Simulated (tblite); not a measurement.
Compound: C8H14NP.
Geometry (GFN2-xTB, Å), atoms numbered from 1 in this order:
```
atom  x, y, z in Å
C1     1.1328    3.2890   -1.4823
C2     1.1223    2.2397   -0.9045
C3     1.1066    0.9654   -0.2324
P4    -0.2101   -0.1950   -0.8975
C5     0.4031   -1.7046    0.0466
C6     1.7703   -2.0920   -0.3884
C7     2.8381   -2.0633    0.3904
N8    -1.4546    0.2425    0.2491
C9    -1.9457    1.6052    0.1083
C10   -2.5819   -0.6745    0.3044
H11    1.1465    4.2127   -1.9787
H12    0.9366    1.0927    0.8420
H13    2.0672    0.4657   -0.3945
H14   -0.2845   -2.5246   -0.1798
H15    0.3643   -1.4820    1.1161
H16    1.8591   -2.4057   -1.4212
H17    3.8127   -2.3515    0.0350
H18    2.7788   -1.7553    1.4221
H19   -2.6381    1.7216   -0.7344
H20   -1.1154    2.2940   -0.0306
H21   -2.4774    1.8763    1.0236
H22   -2.2308   -1.6998    0.3915
H23   -3.2382   -0.5996   -0.5717
H24   -3.1733   -0.4372    1.1915
```

Level: GFN2-xTB in tblite, geometry and Hessian alike; calculated harmonic values, unscaled, isolated species. The method is semi-empirical: single wavenumbers can be off by several per cent or more. One conformer, not necessarily the lowest.

Harmonic wavenumbers (cm⁻¹): 49.9, 56.3, 72.6, 77.2, 123.0, 149.4, 175.7, 193.9, 221.5, 259.8, 273.3, 299.2, 314.8, 336.1, 392.1, 414.1, 423.7, 590.0, 615.4, 632.7, 654.1, 706.0, 746.6, 797.8, 838.9, 890.4, 950.3, 973.1, 1012.1, 1018.6, 1039.7, 1065.3, 1076.1, 1102.7, 1141.8, 1162.4, 1170.0, 1175.3, 1178.9, 1232.1, 1289.2, 1386.9, 1407.0, 1416.1, 1427.5, 1436.8, 1476.3, 1487.4, 1494.6, 1503.2, 1705.4, 2283.4, 2895.6, 2902.1, 2914.8, 2927.7, 2935.4, 2946.3, 2969.2, 2975.3, 3036.1, 3038.0, 3049.2, 3095.2, 3124.3, 3398.8.

A = 1236, B = 937.9, C = 581.1 MHz; mass 155.086 u (most abundant isotopes); point group C1, symmetry number 1.

What is the zero-point energy?

Half the sum of the wavenumbers: 43062 cm⁻¹ = 123.12 kcal/mol.

What is S at 400 K and 1 bar for an ideal gas of classical rigid rotors and harmonic oscillators?

Translation 42.51, rotation 31.42, vibration 57.72: S = 131.6 cal/(mol K).

And Cp and H(400 K) − H(0)?

Cp = 62.29 cal/(mol K), of which vibrations give 54.34 (their classical limit is 66 R = 131.2); H(400 K) − H(0) = 14.85 kcal/mol without the zero-point energy, 11.67 from vibrations.

What must be added to the electronic energy to get the Gibbs energy at 400 K and 1 bar?

ZPE + [H(400 K) − H(0)] − T·S = 123.12 + 14.85 − 52.66 = 85.31 kcal/mol.

How do the functions run with temperature in this model?

```tsv
T (K)	S (cal/(mol K))	Cp (cal/(mol K))	H − H(0) (kcal/mol)	G − H(0) (kcal/mol)	ln q(vib)
100	76.2	24.8	1.59	-6.03	2.68
200	97.7	38.2	4.76	-14.77	6.72
300	115.5	50.5	9.20	-25.44	10.62
500	146.7	72.4	21.60	-51.73	17.97
800	185.8	94.0	46.84	-101.81	28.06
1000	207.9	103.7	66.66	-141.23	34.20
```

q(vib) and H(0) count from the zero-point level.

Which modes carry the vibrational entropy at 400 K?

49.9 cm⁻¹: 5.40; 56.3 cm⁻¹: 5.16; 72.6 cm⁻¹: 4.66; 77.2 cm⁻¹: 4.54; 123.0 cm⁻¹: 3.62; 149.4 cm⁻¹: 3.25 cal/(mol K); the other 60 give 31.08 together.

Blend soft modes into free rotors: weight 1/[1 + (100 cm⁻¹/ν̃)⁴] for the oscillator and the rest for a rotor with moment μB/(μ + B), μ = h/(8π²ν), B = 10⁻⁴⁴ kg m². What vibrational entropy results?

52.82 cal/(mol K) in place of 57.72, which changes −T·S at 400 K by +1.96 kcal/mol.

Hindered rotation and anharmonicity are outside this model. Other conformers, if any are populated, would add a mixing term that is left out. The structure is chiral; the term R ln 2 for an equal mix with its mirror image is left out.
